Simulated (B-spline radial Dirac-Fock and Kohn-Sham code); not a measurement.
**Elastic scattering of 2.43 keV electrons by neutral thorium**

These are calculated numbers from a radial finite-basis atomic code; the model is relativistic (Dirac) partial waves in the static field of the Dirac-Fock atom with Furness-McCarthy exchange, without polarisation or absorption potentials.

| θ (°) | dσ/dΩ (a₀²/sr) | Sherman function |
| --- | --- | --- |
| 0 | 644 | 0.000 |
| 10 | 12.7 | 0.002 |
| 20 | 1.70 | 0.005 |
| 30 | 0.548 | -0.024 |
| 40 | 0.250 | -0.037 |
| 50 | 0.151 | 0.043 |
| 60 | 0.0981 | 0.132 |
| 70 | 0.0585 | 0.097 |
| 80 | 0.0356 | -0.162 |
| 90 | 0.0386 | -0.276 |
| 100 | 0.0594 | -0.091 |
| 110 | 0.0701 | 0.067 |
| 120 | 0.0484 | 0.219 |
| 130 | 0.0108 | 0.606 |
| 140 | 0.0142 | -0.417 |
| 150 | 0.111 | -0.170 |
| 160 | 0.294 | -0.081 |
| 170 | 0.478 | -0.034 |
| 180 | 0.555 | 0.000 |

The total elastic cross section is 10.7 a₀², the first transport cross section 1.17 a₀² and the second, weighted with (3/2) sin²θ, 1.18 a₀². The mean deflection is ⟨1 − cos θ⟩ = 0.109, and 4.6 % of the collisions scatter beyond 90°.

On this grid of angles the cross section has minima near 80°, 130°.
